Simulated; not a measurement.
B2F2H6N2, SMILES `F[B@H-]1[NH2+][B@@H-](F)[NH2+]1`. The species carries charge 0 and has multiplicity 1.

Cartesian coordinates in Å:
```
F -0.6841 -1.6057 -1.3355
B -0.5652 -0.3021 -0.9093
N -0.9346 -0.1579 0.6384
B 0.5040 0.5025 0.8550
F 1.2259 -0.1685 1.8162
N 0.9584 0.0800 -0.6173
H -1.1167 0.5335 -1.5824
H -1.7392 0.4078 0.8680
H -1.0216 -1.0574 1.1014
H 0.4344 1.7007 0.9772
H 1.5683 -0.7318 -0.6166
H 1.3705 0.7988 -1.1949
```

Problem. List the harmonic frequencies (cm⁻¹, unscaled) at PBE0-D4/def2-TZVP. (Estimate.)

Solution. The program gave: 77, 332, 359, 364, 393, 533, 671, 713, 717, 820, 872, 878, 926, 976, 993, 1023, 1061, 1101, 1109, 1159, 1251, 1263, 1598, 1620, 2531, 2544, 3528, 3529, 3632, 3632.

Problem. Is this a minimum?

Solution. Yes, all 30 modes are real.

Problem. Give the ideal-gas thermochemistry at 298.15 K and 1 bar (rigid rotor, harmonic oscillator; point group C2v, symmetry number 2).

Solution. Zero-point energy 240.5 kJ/mol; H(298) − E = 258.8 kJ/mol; entropy 317.9 J/(mol·K), of which translation 165.5, rotation 105.6, vibration 46.8; G(298) − E = 164.0 kJ/mol. Modes under 100 cm⁻¹ are hindered rotations or soft bends, so the harmonic entropy is rough.

Problem. And at 400, 500, 600, 800 and 1000 K?

Solution. 
```csv
T (K),H − E (kJ/mol),S (J/mol/K),G − E (kJ/mol)
400,270.8,352.4,129.9
500,285.3,384.5,93.0
600,301.8,414.6,53.0
800,339.3,468.3,-35.4
1000,381.0,514.8,-133.8
```

Wall-clock times of runs on this molecule (12 atoms): PBE0-D4/def2-TZVP relaxation, 28 s; PBE0-D4/def2-TZVP vibrational analysis, 3.1 min. They ran on 4 threads of Arm Neoverse V1. The hosts were shared with other jobs. The program was a development build.
